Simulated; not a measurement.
Values are calculated unless marked as measured or tabulated.
Orbital eigenvalues (eV) of neutral actinium, [Rn] 6d1 7s2, at several levels of relativity; Dirac values are averaged over j with weights 2j + 1. Spin-unpolarised spherical Kohn-Sham, LDA (Slater exchange, Perdew-Wang correlation), point nucleus unless stated (finite: rms radius 5.6697 fm), a radial shooting solver on a logarithmic mesh with Libxc functionals. A level marked "c x" has the speed of light scaled by that factor and shares open shells by 2j + 1; other Dirac levels either fill j = l - 1/2 first or share by 2j + 1.

| shell | non-rel. | scalar-rel., finite nucleus | Dirac, 2j+1 shares | Dirac, 2j+1 shares, finite nucleus | change of magnitude, last against first (%) |
|---|---|---|---|---|---|
| 3d | -3252.9 | -3233.3 | -3222.2 | -3222.4 | -0.94 |
| 4s | -983.91 | -1222.2 | -1218.8 | -1217.5 | +23.74 |
| 4p | -864.28 | -933.66 | -945.89 | -945.93 | +9.45 |
| 4d | -641.38 | -629.05 | -626.59 | -626.66 | -2.30 |
| 4f | -334.10 | -301.10 | -299.46 | -299.52 | -10.35 |
| 5s | -209.88 | -262.55 | -261.63 | -261.31 | +24.51 |
| 5p | -165.03 | -175.13 | -177.89 | -177.91 | +7.80 |
| 5d | -87.689 | -80.203 | -79.701 | -79.725 | -9.08 |
| 6s | -32.567 | -40.773 | -40.581 | -40.526 | +24.44 |
| 6p | -20.256 | -20.261 | -20.750 | -20.758 | +2.48 |
| 6d | -3.7490 | -2.3781 | -2.3761 | -2.3810 | -36.49 |
| 7s | -3.4454 | -4.0812 | -4.0842 | -4.0799 | +18.42 |

Run times: 4 timed runs behind this took 0.13 to 0.21 s of wall time each, on one thread (processor not recorded).
